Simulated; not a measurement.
A set of 12 reactions (group exchange), with CCSD(T)/CBS values in kJ/mol:

```json
{"reaction": "`CCC[SiH2]O` + `[AlH2][Br]` → `C[CH2][AlH][Br]` + `C[SiH2]O`", "ΔE": "-46.0"}
{"reaction": "`CB(C)F` + `BrCBr` → `CC(Br)Br` + `CBF`", "ΔE": "35.4"}
{"reaction": "`COCBF` + `OCF` → `FBCF` + `COCO`", "ΔE": "0.6"}
{"reaction": "`[AlH]1[SiH2][PH]1` + `N=CCF` → `[F][Al]1[SiH2][PH]1` + `CC=N`", "ΔE": "-264.3"}
{"reaction": "`CN1C[SiH2]1` + `CC(C)S` → `CCC(C)S` + `C1N[SiH2]1`", "ΔE": "-27.6"}
{"reaction": "`C#CC(C)F` + `[CH3][SnH3]` → `C#[C][SnH2][CH3]` + `CCF`", "ΔE": "-49.8"}
{"reaction": "`C=C(F)[SiH2][SeH]` + `CF` → `C=C(F)CF` + `[SiH3][SeH]`", "ΔE": "18.6"}
{"reaction": "`C[BH][AlH][AlH2]` + `[NH2][AlH2]` → `[NH2][AlH][AlH2]` + `C[BH][AlH2]`", "ΔE": "7.4"}
{"reaction": "`N[CH2][Al]([OH])[OH]` + `[F][ZnH]` → `N[CH2][Zn][F]` + `[OH][AlH][OH]`", "ΔE": "10.9"}
{"reaction": "`O[SiH](S)Cl` + `CBCC` → `CB[SiH](O)S` + `CCCl`", "ΔE": "191.1"}
{"reaction": "`C=C(O)B(C)N` + `COC=N` → `COB(C)N` + `C=C(O)C=N`", "ΔE": "-119.7"}
{"reaction": "`B[CH2][GeH2][SeH]` + `FC1O[SiH2]1` → `FC1([SeH])O[SiH2]1` + `B[CH2][GeH3]`", "ΔE": "101.7"}
```

Isolated molecules relaxed with PBE0-D4/def2-TZVP; ΔE leaves out vibrations. CCSD(T)/CBS adds triple-zeta CCSD(T) − MP2 to the extrapolated MP2 energy (def2 sets, frozen cores). This one scheme is used for every species. Functionals use def2-TZVPP. def2 core potentials past Kr. For Br, Ge, Se, Sn outer-core shells are correlated without core-valence functions, which leaves a few kJ/mol of doubt a bond. Scalar relativity is left out up to krypton. One conformer a species, not always the lowest. Close contacts that the SMILES don't draw, and that count in the energies: S···B 2.13 Å in `CB[SiH](O)S`.

(1) Give the mean, mean absolute and largest difference (level minus CCSD(T)/CBS, kJ/mol) for: r2SCAN-D4, ωB97M-V, B2PLYP, PBE, r2SCAN, PBE0, HF/def2-TZVPP, MP2/def2-TZVPP, SCS-MP2/def2-TZVPP, CCSD(T)/def2-TZVPP, MP2/def2-QZVPP, SCS-MP2/def2-QZVPP, MP2/CBS(def2), CCSD/CBS(def2). (An estimate is asked.)

The largest T1 diagnostic in the set is 0.018, for `[F][ZnH]` (customary mark 0.02).

CCSD(T)/CBS is a level of theory with its own doubt, and the functionals carry their triple-zeta basis error, so these figures describe this set and don't rank the functionals.

Results:

(1) The program gave:
```tsv
level	mean	mean absolute	largest
r2SCAN-D4	1.9	5.3	13.0
ωB97M-V	2.8	4.0	9.8
B2PLYP	1.0	2.4	5.6
PBE	0.8	8.9	-30.5
r2SCAN	1.6	5.4	12.9
PBE0	2.0	6.2	14.4
HF/def2-TZVPP	7.2	10.3	52.9
MP2/def2-TZVPP	-1.1	1.8	-8.0
SCS-MP2/def2-TZVPP	-0.1	1.6	3.2
CCSD(T)/def2-TZVPP	0.6	2.0	4.6
MP2/def2-QZVPP	-1.6	2.6	-11.4
SCS-MP2/def2-QZVPP	-0.5	2.3	6.1
MP2/CBS(def2)	-1.8	3.2	-12.6
CCSD/CBS(def2)	1.1	1.8	10.5
```

Wall-clock times of runs on species here (3 to 15 atoms): PBE0-D4/def2-TZVPP single point (48 runs), 0.45 to 12 s each on 2 to 4 threads; B97M-V/def2-TZVPP single point (38 runs), 1.1 to 19 s each on 2 to 4 threads; wB97M-V/def2-TZVPP single point (48 runs), 1.4 to 28 s each on 2 to 4 threads; MP2/def2-QZVPP single point (39 runs), 4.3 to 46 s each on 2 to 4 threads, plus one NVIDIA H100 GPU for one of the runs; PBE0-D4/def2-TZVP relaxation (48 runs), 2.6 to 72 s each on 2 to 4 threads, plus one NVIDIA H100 GPU for one of the runs; PBE0-D4/def2-TZVP vibrational analysis (38 runs), 7.5 s to 5.3 min each on 2 to 4 threads. They ran on various AMD EPYC, Arm Neoverse and Intel Xeon processors (where recorded). Some hosts and some GPUs were shared, so the times are rough. The program was a development build.
